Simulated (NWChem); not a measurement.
System: C$_{2}$H$_{7}$N$_{2}$, doublet; SMILES NCC[NH]

NWChem printed, in part:

```
             Northwest Computational Chemistry Package (NWChem) 7.3.0
             --------------------------------------------------------

                             Geometry "geometry" -> ""
                             -------------------------

 Output coordinates in angstroms (scale by  1.889725989 to convert to a.u.)

  No.       Tag          Charge          X              Y              Z
 ---- ---------------- ---------- -------------- -------------- --------------
    1 N                    7.0000    -0.11144200     1.96623100     0.11412600
    2 C                    6.0000     0.46958200     0.66794600     0.00008500
    3 C                    6.0000    -0.49454700    -0.51363700     0.07991900
    4 N                    7.0000     0.21705600    -1.76363700    -0.08701100
    5 H                    1.0000    -1.01294000     1.93332200    -0.38692300
    6 H                    1.0000     1.26795600     0.55820600     0.75817800
    7 H                    1.0000     0.99422700     0.60094100    -0.97919400
    8 H                    1.0000    -1.22776700    -0.41726500    -0.74075900
    9 H                    1.0000    -1.07496100    -0.42930600     1.02448700
   10 H                    1.0000     0.81456000    -1.94036200     0.71896200
   11 H                    1.0000    -0.43383900    -2.54400700    -0.13224200

 Effective nuclear repulsion energy (a.u.)     124.0148652435

  pbe96 is a nonlocal functional; adding pw91lda local functional.
                              NWChem Property Module
                              ----------------------

  itol2e modified to match energy
  convergence criterion.

                                 NWChem DFT Module
                                 -----------------

 Summary of "ao basis" -> "ao basis" (spherical)
 ------------------------------------------------------------------------------
       Tag                 Description            Shells   Functions and Types
 ---------------- ------------------------------  ------  ---------------------
 N                           6-31g*                  6       14   3s2p1d
 C                           6-31g*                  6       14   3s2p1d
 H                           6-31g*                  2        2   2s

  itol2e modified to match energy
  convergence criterion.

[...]

          ----------------------
          Hyperfine Interactions
          ----------------------

 Total Spin Density (Fermi Contact Term)
 ------------------ --------------------
     Atom            x         y         z       Density (a.u.)      Aiso(MHz)     Aiso(Gauss)
     1  14-N     -0.21059   3.71564   0.21567       0.131409         42.458703      15.150296
     2  13-C      0.88738   1.26223   0.00016      -0.025957        -29.180916     -10.412459
     3  13-C     -0.93456  -0.97063   0.15103       0.025506         28.673999      10.231579
     4  14-N      0.41018  -3.33279  -0.16443      -0.001559         -0.503811      -0.179772
     5   1-H     -1.91418   3.65345  -0.73118      -0.012604        -56.339365     -20.103252
     6   1-H      2.39609   1.05486   1.43275       0.005781         25.840143       9.220390
     7   1-H      1.87882   1.13561  -1.85041       0.043562        194.717793      69.480033
     8   1-H     -2.32014  -0.78852  -1.39983      -0.000469         -2.097707      -0.748513
     9   1-H     -2.03138  -0.81127   1.93600      -0.000453         -2.026194      -0.722995
    10   1-H      1.53930  -3.66675   1.35864       0.000083          0.371738       0.132645
    11   1-H     -0.81984  -4.80748  -0.24990       0.000452          2.018512       0.720254

           -------------------------------------------
           Anisotropic Interaction (Spin-Dipolar Term)
           -------------------------------------------

 ------------------------------------------------------------
     Atom            x         y         z
 ------------------------------------------------------------
     1  14-N     -0.21059   3.71564   0.21567

   Spin-Dipolar term (a.u.)
        xx             yy             zz             xy             xz             yz
 ------------------------------------------------------------------------------------------
      -0.362480      -0.797480       1.159960       0.322281      -1.131147      -0.629127

   Principal Comp. of -hf- tensor (au)            Anisotropic -hfcc- (MHz)               Anisotropic -hfcc- (Gauss)
 --------------------------------------------------------------------------------------------------------------------------
     -0.959023    -0.985343     1.944367     -36.987381   -38.002473    74.989854     -13.197995   -13.560204    26.758199

   Orientation of the principal axis of Hyperfine Tensor w.r.t absolute (molecular) frame
 --------------------------------------------------------------------------------------------------------------------------
      0.836669     0.306059    -0.454218
     -0.449303     0.857798    -0.249620
      0.313229     0.412930     0.855205

 ------------------------------------------------------------
     Atom            x         y         z
 ------------------------------------------------------------
     2  13-C      0.88738   1.26223   0.00016

   Spin-Dipolar term (a.u.)
        xx             yy             zz             xy             xz             yz
 ------------------------------------------------------------------------------------------
      -0.019799       0.017479       0.002319      -0.017049      -0.019220      -0.003188

   Principal Comp. of -hf- tensor (au)            Anisotropic -hfcc- (MHz)               Anisotropic -hfcc- (Gauss)
 --------------------------------------------------------------------------------------------------------------------------
     -0.035982     0.025111     0.010871      -4.828378     3.369604     1.458774      -1.722882     1.202356     0.520526

[...]
```

Level: PBE/6-31G* (spherical d), spin-unrestricted, contact and dipolar terms. All runs use the structure optimised with PBE0/def2-SVP, spin-unrestricted. No stability test was run on the SCF state.

Question: Write an input that gives this output.

Answer: One answer among several that fit: the input that was run:
```
start job
memory heap 200 mb stack 900 mb global 1100 mb
geometry units angstroms noautosym nocenter noautoz
  N     -0.111442     1.966231     0.114126
  C      0.469582     0.667946     0.000085
  C     -0.494547    -0.513637     0.079919
  N      0.217056    -1.763637    -0.087011
  H     -1.012940     1.933322    -0.386923
  H      1.267956     0.558206     0.758178
  H      0.994227     0.600941    -0.979194
  H     -1.227767    -0.417265    -0.740759
  H     -1.074961    -0.429306     1.024487
  H      0.814560    -1.940362     0.718962
  H     -0.433839    -2.544007    -0.132242
end
basis spherical
  * library 6-31g*
end
dft
  odft
  mult 2
  xc xpbe96 cpbe96
  iterations 150
end
property
  hyperfine
end
task dft property
```
